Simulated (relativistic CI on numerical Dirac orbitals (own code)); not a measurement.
# Calculated levels, Th⁷⁶⁺

Computed by Dirac-Coulomb-Breit CI, orbitals from a KLI potential per configuration, a model potential for QED, unscaled Slater integrals (own radial code, finite nucleus).

CI space (outside the closed core [Ne]): 3s²3p², 3s²3p3d, 3s3p³, 3s²3d², 3p⁴, 3s3p²3d, 3p²3d², 3s3p3d², 3p³3d, 3s²3d4s, 3s²3d4p, 3s²3p4s, 3s3p3d4s, 3p³4s, 3s²3p4p, 3s3p3d4p. Levels of other configurations are missing.

The lowest level is 3s²3p² ³P0, with 68 % of that term; Hund's rules for 3s²3p² give ³P with J = 0, in agreement.

```csv
No.,Configuration,Term,J,E (eV),%,Lifetime (s),jj configuration (%)
1,3s²3p²,³P,0,0.00,68,,3p1/2^2 (100)
2,3s²3p²,³P,1,921.16,100,2.15e-10,3p1/2 3p3/2 (100)
3,3s²3p²,¹D,2,932.61,65,4.85e-09,3p1/2 3p3/2 (100)
4,3s3p³,³P°,2,1156.86,48,1.96e-11,3s 3p3/2 (97)
5,3s3p³,³D°,1,1188.38,23,3.21e-13,3s 3p3/2 (75)
6,3s²3p3d,³F°,2,1202.91,74,5.39e-11,3p1/2 3d3/2 (99)
7,3s²3p3d,³D°,1,1267.06,38,3.52e-14,3p1/2 3d3/2 (75)
8,3s²3p3d,³P°,2,1429.74,47,1.10e-12,3p1/2 3d5/2 (99)
9,3s²3p3d,³F°,3,1432.52,48,1.48e-12,3p1/2 3d5/2 (100)
10,3s3p²3d,³D,1,1444.84,47,9.97e-12,3s 3p1/2^2 3d3/2 (100)
11,3s3p²3d,³D,2,1454.88,30,1.03e-11,3s 3p1/2^2 3d3/2 (99)
12,3s3p²3d,³D,3,1666.07,38,1.39e-12,3s 3p1/2^2 3d5/2 (100)
13,3s3p²3d,³D,2,1684.68,26,1.30e-12,3s 3p1/2^2 3d5/2 (99)
14,3s²3p²,³P,2,1863.83,65,4.27e-11,3p3/2^2 (99)
15,3s²3p²,¹S,0,1890.02,67,5.78e-11,3p3/2^2 (99)
16,3s3p³,³D°,2,2062.98,49,3.45e-13,3s 3p1/2 3p3/2^2 (95)
17,3s3p³,³D°,3,2088.58,95,4.93e-13,3s 3p1/2 3p3/2^2 (95)
18,3s3p³,³P°,0,2100.26,81,3.08e-13,3s 3p1/2 3p3/2^2 (81)
19,3s3p³,¹D°,2,2117.68,49,1.53e-13,3s 3p1/2 3p3/2^2 (63)
20,3s3p³,³P°,1,2120.68,27,1.96e-13,3s 3p1/2 3p3/2^2 (74)
21,3s3p³,³P°,1,2138.33,32,5.21e-14,3s 3p1/2 3p3/2^2 (98)
22,3s²3p3d,³F°,3,2173.18,48,8.03e-14,3p3/2 3d3/2 (95)
23,3s²3p3d,³P°,1,2185.08,40,3.97e-14,3p3/2 3d3/2 (74)
24,3s²3p3d,³P°,0,2185.62,80,5.04e-14,3p3/2 3d3/2 (80)
25,3s²3p3d,³D°,2,2186.65,33,3.21e-14,3p3/2 3d3/2 (59)
26,3s3p²3d,⁵F,2,2328.87,33,1.27e-12,3s 3p1/2 3p3/2 3d3/2 (84)
27,3s3p²3d,⁵D,0,2335.16,77,5.67e-12,3s 3p1/2 3p3/2 3d3/2 (96)
28,3s3p²3d,⁵D,1,2338.26,49,2.75e-12,3s 3p1/2 3p3/2 3d3/2 (100)
29,3s²3p3d,³F°,4,2342.42,99,1.14e-10,3p3/2 3d5/2 (99)
30,3s3p²3d,⁵F,3,2346.13,41,2.45e-12,3s 3p1/2 3p3/2 3d3/2 (99)
```

Energies count from the lowest computed level; ° marks odd parity; lifetimes are radiative, by E1, M1, E2, M2 decay to levels of this space only. Filled j subshells are mostly left out of the jj labels.

The mean weight of the leading LS term, summed over parents, in these 30 levels is 54 %, and that of the leading jj configuration (from the same eigenvectors) 91 %, so jj coupling describes them better and the LS labels are nominal.

At this charge energies of transitions that change n are usually good to better than 1 %, and those within a shell (Δn = 0) to a few per cent.

LS names give the leading component of a level, which can be under half, so a name can repeat, a term be missing and a line seem to break the LS rules.

Run time: the calculation behind this needed 0.47 s of wall time on one thread (processor not recorded).
